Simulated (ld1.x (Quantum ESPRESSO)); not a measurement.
Configuration tests for plutonium (Pu) (RRKJ)

ld1.x (Quantum ESPRESSO) 7.5 input, shortened:

```
&input
   title='Pu', zed=94., rel=1, dft='PBE', iswitch=3,
   config='[Rn] 5f6 6d0 7s2 7p0'
 /
 &inputp
   pseudotype=2, tm=.false., rho0=0.01, lloc=0,
   nlcc=.false.
 /
4
6P  2  1   6.00   0.00  2.15  2.15  0.0
6D  3  2   0.00   0.00  3.90  3.90  0.0
5F  4  3   6.00   0.00  2.36  2.36  0.0
6S  1  0   2.00   0.00  1.85  1.85  0.0
 &test
   configts(1)='5f6 6s2 6p6 6d0 7s2 7p0'
 /
```

Occupied shells without a wave of their own: 7s. They enter only through the test configuration that unscreens the potential.

Energies are relative to the spin-unpolarised reference configuration 5f6 6s2 6p6 6d0 7s2 7p0; without spin polarisation the order of configurations can differ from experiment.

```csv
valence configuration,charge,ΔE all-electron (eV),error AE − PS (meV)
5f6 6s2 6p6 6d0 7s0 7p0,+2,18.047,-882
5f5 6s2 6p6 6d0 7s0 7p0,+3,39.710,-1223
5f5 6s2 6p6 6d1 7s2 7p0,0,1.826,+202
5f6 6s2 6p5 6d0 7s2 7p0,+1,26.879,-46
5f6 6s2 6p6 6d0 7s1 7p1,0,3.004,-262
5f5 6s2 6p6 6d1 7s1 7p0,+1,8.751,-241
```

Q: What are ΔE and the potential's error for 5f6 6s2 6p6 6d0 7s1 7p0?

A: ΔE = 6.327 eV all-electron; the error (AE − PS) is -338 meV.

Levels in the configuration 5f6 6s2 6p6 6d0 7s1 7p0:

| level | all-electron (eV) | pseudo (eV) |
| --- | --- | --- |
| 5f | -8.111 | -8.330 |
| 6s | -55.220 | -55.418 |
| 6p | -28.594 | -28.770 |
| 7s | -8.927 | -9.352 |

The 7s level has no wave, so the channel is fitted at the deeper level alone: the likely source of the large errors.

Timing: the calculation behind this needed 2.5 s on one thread (processor not recorded).
